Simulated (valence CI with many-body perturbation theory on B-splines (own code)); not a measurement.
Db⁷⁴⁺: key properties

Calculated by relativistic CI+MBPT: three valence electrons over a frozen Dirac-Fock core [Ar] 3d10, radial functions for each j: 11 s, 11 p, 9 d, 7 f, 5 g, 2 h, 1 i, with the one-electron correlation potential Σ1 (screened to all orders), the two-electron term Σ2, the three-electron term Σ3, Breit, model QED; selected single and double excitations, second order for the rest (own B-spline code, finite nucleus).

The last digits are not significant, and no measured levels were compared; by estimate large intervals hold to a few tenths of a per cent, small ones and those within an open d or f shell to about a per cent.

Levels are named by their leading jj configuration (3d3/2^4 stands for four electrons in 3d with j = 3/2), which in mixed levels can hold well under half, so a name can repeat and another be missing.

Rates and lifetimes use the calculated energies. Strong lines usually hold to 10 to 20 %, long lifetimes can be off by a factor of two.

(1) What is the ground level?

(2) How well does LS coupling describe the low levels?

(3) What are the static dipole polarisabilities of the lowest levels?

(4) Where does the other parity begin?

(5) Among levels below 2125.1 eV, which E1 lines absorb most strongly from the ground level?

(6) What is the ionisation energy?

(7) Name the longest-lived excited levels whose lifetime is computed, and their main decay.

Answers

(1) (4s^2 4p1/2) J=1/2, composition 100 % 4s2 4p 2P°, g = 0.647.

(2) Among the lowest 20 levels the leading LS term, summed over configurations, holds 64 % on average. For single configurations the figures are 64 % in LS and 98 % in jj coupling. Terms mix most in the J = 3/2 level at 1131.7 eV, where the leading one holds 33 %.

(3) (4s^2 4p1/2) J=1/2 0.00395 bohr³, of which the core gives 0.000368.

(4) At (4s 4p1/2^2) J=1/2, 189.5 eV.

(5) to (4s^2 4d3/2) J=3/2 at 1.318 nm, f = 1.16; to (4s 4p1/2 4p3/2) J=3/2 at 1.444 nm, f = 0.605; to (4s 4p1/2 4p3/2) J=1/2 at 1.439 nm, f = 0.526.

(6) 6385.8 eV; NIST lists 6380 ± 90 eV (theoretical).

(7) (4s 4p3/2 4d5/2) J=9/2 at 1873.9 eV lives 501 ps, mostly by M1 to (4s 4p1/2 4d5/2) J=7/2; (4s^2 4p3/2) J=3/2 at 660.5 eV lives 268 ps, mostly by E1 to (4s 4p1/2^2) J=1/2.

The calculation behind this took 94 s (wall time) on one thread of Arm Neoverse V2. The host was shared, so the time is rough.
